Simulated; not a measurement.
The lutetium ion Lu4+, configuration [Xe] 4f12.5 5d0.5 (fractional occupations, a model configuration).

All-electron calculation, Dirac Kohn-Sham, PBE, spin-unpolarised, spherical densities, finite nucleus; open shells are shared between the two j in proportion to 2j + 1; Fermi nuclear charge, rms radius 5.37 fm. Program: a radial shooting solver on a logarithmic mesh with Libxc functionals.

Energy parts (Ry):
| part | energy |
|---|---|
| total | -29151.2425 |
| kinetic | 32486.0300 |
| electron-nucleus | -72227.6079 |
| Hartree | 11190.8557 |
| exchange-correlation | -600.5203 |

Orbitals (lengths in bohr, moments of r in powers of bohr; r(90%) holds 90 % of the orbital's charge):
orbital     occ.  eigenvalue (Ry)      <r^2>   <1/r>  r(90%)
1s1/2          2        -4644.859  0.0005123   82.18  0.0351
2s1/2          2        -793.5071   0.007863   19.88   0.127
2p1/2          2        -757.6538   0.005642   19.86   0.112
2p3/2          4        -675.5288   0.006851   16.96   0.122
3s1/2          2        -182.9725    0.05160   7.291   0.312
3p1/2          2        -167.0870    0.04754   7.207   0.304
3p3/2          4        -149.5729    0.05424   6.462   0.324
3d3/2          4        -122.5669    0.04237   6.351   0.296
3d5/2          6        -118.7441    0.04422   6.172   0.302
4s1/2          2        -39.61043     0.2572   3.059   0.686
4p1/2          2        -33.13252     0.2668   2.950   0.704
4p3/2          4        -29.12609     0.3033   2.691   0.751
4d3/2          4        -18.45905     0.3359   2.474   0.808
4d5/2          6        -17.72355     0.3499   2.411   0.825
5s1/2          2         -7.92348      1.447   1.181    1.63
5p1/2          2         -6.03798      1.757   1.062    1.81
5p3/2          4         -5.45549      2.019  0.9763    1.94
4f5/2    5.35714         -4.60136     0.5602   1.921    1.11
4f7/2    7.14286         -4.48007     0.5783   1.894    1.13
5d3/2        0.2         -2.95573      3.602  0.7204    2.65
5d5/2        0.3         -2.89485      3.748  0.7043    2.71
6s1/2          0         -2.60036      7.556  0.4946    3.68
6p1/2          0         -2.11204      9.635  0.4380    4.16
6p3/2          0         -1.99918      10.63  0.4160    4.36

The highest occupied level is 5d5/2 at -39.386 eV. The density falls to 0.001 e/bohr^3 at r = 3.02 bohr. The electron density at the nucleus is 1.111e+06 e/bohr^3.

The calculation behind this took 0.19 s of wall time on one thread (processor not recorded).
